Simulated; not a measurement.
Values are calculated unless marked as measured or tabulated.
Am4+, configuration [Rn] 5f5 (the NIST ground configuration).

Level of theory: Dirac Kohn-Sham, PBEsol, spin-unpolarised, spherical densities, finite nucleus; open shells fill j = l - 1/2 first; Fermi nuclear charge, rms radius 5.9048 fm (a radial shooting solver on a logarithmic mesh with Libxc functionals).

Energy parts (eV):
total: -829566.86
kinetic: 1032504.52
electron-nucleus: -2152687.33
Hartree: 304201.83
exchange-correlation: -13585.88

Orbitals (lengths in bohr, moments of r in powers of bohr; <r^-3> diverges for s and p1/2):
orbital  occ.  eigenvalue (eV)  <r^-3>
1s1/2       2        -125081.7       -
2s1/2       2        -23685.89       -
2p1/2       2        -22897.47       -
2p3/2       4        -18405.79   39720
3s1/2       2        -6073.194       -
3p1/2       2        -5707.074       -
3p3/2       4        -4663.534    9990
3d3/2       4        -4078.504    1784
3d5/2       6        -3870.540    1347
4s1/2       2        -1607.818       -
4p1/2       2        -1439.891       -
4p3/2       4        -1163.282    2683
4d3/2       4        -894.7616   453.0
4d5/2       6        -844.4079   332.3
4f5/2       6        -490.8942   83.74
4f7/2       8        -477.4064   78.03
5s1/2       2        -395.1764       -
5p1/2       2        -328.0363       -
5p3/2       4        -259.6968   660.5
5d3/2       4        -160.7038   93.92
5d5/2       6        -150.4557   67.86
5f5/2       5         -44.8701   8.950
5f7/2       0         -43.4962   8.171
6s1/2       2         -91.5729       -
6p1/2       2         -71.1170       -
6p3/2       4         -58.8844   115.1

The highest occupied level is 5f5/2 at -44.870 eV. The density falls to 0.001 e/bohr^3 at r = 3.33 bohr.

The run behind this took 0.15 s of wall time on one thread (processor not recorded).
